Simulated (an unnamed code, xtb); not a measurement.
## Relative energy of two structures of AlFH5InN2

We compare a, a singlet given by its coordinates, with b, a singlet given by its coordinates. Both are isolated molecules in the gas phase, relaxed with PBE0-D3(BJ)/def2-SVP.

a (Å):

```yaml
atoms:
  - { symbol: Al, position_ang: [-0.1595, -0.7129, -0.1759] }
  - { symbol: F, position_ang: [-0.0700, 0.7802, -1.0451] }
  - { symbol: In, position_ang: [-2.7791, 1.0113, -0.5484] }
  - { symbol: N, position_ang: [0.1503, -1.8336, -1.8709] }
  - { symbol: N, position_ang: [-1.9164, -0.8180, 0.1244] }
  - { symbol: H, position_ang: [0.8563, -2.5689, -1.8440] }
  - { symbol: H, position_ang: [0.3934, -1.1750, -2.6134] }
  - { symbol: H, position_ang: [-0.7538, -2.2479, -2.1042] }
  - { symbol: H, position_ang: [1.0853, -1.0892, 0.7484] }
  - { symbol: H, position_ang: [-2.4236, -1.4339, 0.7547] }
```

Close contacts (Å): Al1–F2 1.73, Al1–In3 3.16, Al1–N4 2.06, Al1–N5 1.79, In3–N5 2.13, Al1–H9 1.60, N4–H6 1.02, N4–H7 1.02, N4–H8 1.02, N5–H10 1.02.

b (Å):

| atom | x (Å) | y (Å) | z (Å) |
| --- | --- | --- | --- |
| Al | -0.0553 | 1.7056 | -3.3671 |
| F | -0.5175 | 2.4689 | -4.8105 |
| In | 0.6455 | -1.4851 | -2.2825 |
| N | -1.2558 | 2.9125 | -2.2067 |
| N | -0.6095 | 0.0255 | -3.0310 |
| H | -1.7750 | 3.5347 | -2.8284 |
| H | -0.7372 | 3.4853 | -1.5405 |
| H | -1.9212 | 2.3394 | -1.6868 |
| H | -1.4785 | -0.3032 | -3.4573 |
| H | 1.4104 | 2.0488 | -2.8140 |

Close contacts (Å): Al1–F2 1.70, Al1–N4 2.06, Al1–N5 1.80, In3–N5 2.10, Al1–H10 1.60, N4–H6 1.02, N4–H7 1.02, N4–H8 1.02, N5–H9 1.02.

Which of the two would you expect CCSD(T)/def2-SVP + ΔMP2/def2-TZVPP electronic energies to favour?

Too close to call at this level: CCSD(T)/def2-SVP + ΔMP2/def2-TZVPP gives E(b) − E(a) = −0.009 eV.

Level by level:

| level | geometry | E(b) − E(a) (eV) | departure from the last row (eV) | job, with rough time for the two |
| --- | --- | --- | --- | --- |
| GFN2-xTB | GFN2-xTB | +0.089 | +0.097 | optimisation |
| HF/STO-3G | GFN2-xTB | −0.057 | −0.048 | single point, 1.6 s |
| r2SCAN-D4/def2-SVP | GFN2-xTB | −0.012 | −0.004 | single point, 4.6 s |
| PBE0-D3(BJ)/def2-SVP | PBE0-D3(BJ)/def2-SVP | +0.050 | +0.059 | optimisation, 5 min |
| HF/def2-SVP | PBE0-D3(BJ)/def2-SVP | −0.026 | −0.017 | part of the CCSD(T) run |
| MP2/def2-SVP | PBE0-D3(BJ)/def2-SVP | +0.018 | +0.027 | part of the CCSD(T) run |
| CCSD(T)/def2-SVP | PBE0-D3(BJ)/def2-SVP | +0.016 | +0.025 | single point |
| CCSD(T)/def2-SVP + ΔMP2/def2-TZVPP | PBE0-D3(BJ)/def2-SVP | −0.009 |  | single point, 51 s |

The largest departure from CCSD(T)/def2-SVP + ΔMP2/def2-TZVPP is that of GFN2-xTB, 0.097 eV. The last row adds to CCSD(T) the change of the MP2 difference between the two basis sets, here −0.025 eV.

With harmonic frequencies from PBE0-D3(BJ)/def2-SVP (ideal gas, rigid rotor, one conformer each, 298.15 K, 1 atm): the zero-point term adds −0.002 eV; ΔH is −0.007 and ΔG −0.033 eV.

The correlated steps freeze 12 core orbitals; the filled d shell of In is correlated, in a basis made for valence electrons. Atoms past krypton carry core potentials in the def2 sets, other sets are all-electron and non-relativistic, and no spin–orbit term is included. Run with the unnamed code, xtb 6.7.1; the last row on 2 threads of Intel(R) Xeon(R) Platinum 8259CL CPU @ 2.50GHz (Skylake/Cascade Lake) on a shared host.
